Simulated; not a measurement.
CoCl tetracyanoporphyrin (C24H8ClCoN8). Charge 0, multiplicity 5. Geometry PBE-D4/def2-SVP; atoms count from 1.

```xyz
42

N    -2.553    4.147   -3.598
C    -2.065    3.338   -2.900
C    -1.471    2.350   -2.050
C    -0.729    1.322   -2.670
C    -0.552    1.203   -4.101
C     0.212    0.082   -4.304
C     0.489   -0.464   -2.993
N    -0.093    0.299   -2.006
C     1.247   -1.633   -2.769
C     1.781   -2.301   -3.918
N     2.218   -2.849   -4.860
C     1.521   -2.198   -1.505
C     2.290   -3.408   -1.309
C     2.325   -3.629    0.044
C     1.576   -2.550    0.651
N     1.090   -1.687   -0.303
C     1.368   -2.419    2.041
C     1.955   -3.412    2.891
N     2.434   -4.227    3.587
C     0.629   -1.389    2.662
C     0.419   -1.292    4.090
C    -0.349   -0.174    4.292
C    -0.593    0.394    2.984
N     0.005   -0.357    1.999
C    -1.358    1.559    2.760
C    -1.906    2.218    3.907
N    -2.356    2.757    4.849
C    -1.626    2.128    1.496
C    -2.427    3.316    1.298
C    -2.458    3.539   -0.055
C    -1.676    2.483   -0.660
N    -1.177    1.628    0.296
H    -0.965    1.893   -4.846
H     0.561   -0.346   -5.250
H     2.739   -4.004   -2.112
H     2.808   -4.445    0.592
H     0.811   -1.996    4.832
H    -0.722    0.239    5.236
H    -2.901    3.896    2.098
H    -2.963    4.341   -0.605
Co    0.336    0.224    0.029
Cl    2.127    1.422    0.181
```

Single mean-field runs in def2-TZVP are fitted with def2-universal-jkfit.

Question: Estimate the Mulliken populations of the heavy atoms from the PBE0/def2-TZVP orbitals of the program.

Answer: 
```tsv
atom	charge (e)	spin (α − β)	d electrons
N1	0.00	0.02	–
C2	-0.26	-0.01	–
C3	0.09	0.04	–
C4	0.18	-0.01	–
C5	-0.19	0.01	–
C6	-0.19	0.01	–
C7	0.18	-0.01	–
N8	-0.13	0.12	–
C9	0.09	0.04	–
C10	-0.26	-0.01	–
N11	0.00	0.02	–
C12	0.18	-0.01	–
C13	-0.19	0.01	–
C14	-0.19	0.01	–
C15	0.18	-0.01	–
N16	-0.13	0.12	–
C17	0.09	0.04	–
C18	-0.26	-0.01	–
N19	0.00	0.02	–
C20	0.18	-0.01	–
C21	-0.19	0.01	–
C22	-0.19	0.01	–
C23	0.18	-0.01	–
N24	-0.13	0.12	–
C25	0.09	0.04	–
C26	-0.26	-0.01	–
N27	0.00	0.02	–
C28	0.18	-0.01	–
C29	-0.19	0.01	–
C30	-0.19	0.01	–
C31	0.18	-0.01	–
N32	-0.13	0.12	–
Co41	0.22	2.99	7.18
Cl42	-0.27	0.40	–
```
Mulliken values depend strongly on the basis.

Question: Where does the spin sit?

Answer: Summed by element: N 0.56, C 0.04, H 0.01, Co 2.99, Cl 0.40, of 4 unpaired in all. Largest on single atoms: Co41 2.99, Cl42 0.40, N8 0.12.

Question: And the Mayer bond orders between heavy atoms (over 0.3, the first 40 of 41)?

Answer: N8–Co41 0.63 (2.08 Å); N16–Co41 0.63 (2.08 Å); N24–Co41 0.63 (2.08 Å); N32–Co41 0.63 (2.08 Å); Co41–Cl42 1.11 (2.16 Å); N1–C2 3.02 (1.17 Å); C2–C3 0.98 (1.43 Å); C3–C4 1.22 (1.41 Å); C3–C31 1.22 (1.41 Å); C4–C5 1.16 (1.45 Å); C4–N8 1.27 (1.38 Å); C5–C6 1.56 (1.37 Å); C6–C7 1.16 (1.45 Å); C7–N8 1.27 (1.38 Å); C7–C9 1.22 (1.41 Å); C9–C10 0.98 (1.43 Å); C9–C12 1.22 (1.41 Å); C10–N11 3.02 (1.17 Å); C12–C13 1.16 (1.45 Å); C12–N16 1.27 (1.38 Å); C13–C14 1.56 (1.37 Å); C14–C15 1.16 (1.45 Å); C15–N16 1.27 (1.38 Å); C15–C17 1.22 (1.41 Å); C17–C18 0.98 (1.43 Å); C17–C20 1.22 (1.41 Å); C18–N19 3.02 (1.17 Å); C20–C21 1.16 (1.45 Å); C20–N24 1.27 (1.38 Å); C21–C22 1.56 (1.37 Å); C22–C23 1.16 (1.45 Å); C23–N24 1.27 (1.38 Å); C23–C25 1.22 (1.41 Å); C25–C26 0.98 (1.43 Å); C25–C28 1.22 (1.41 Å); C26–N27 3.02 (1.17 Å); C28–C29 1.16 (1.45 Å); C28–N32 1.27 (1.38 Å); C29–C30 1.56 (1.37 Å); C30–C31 1.16 (1.45 Å).
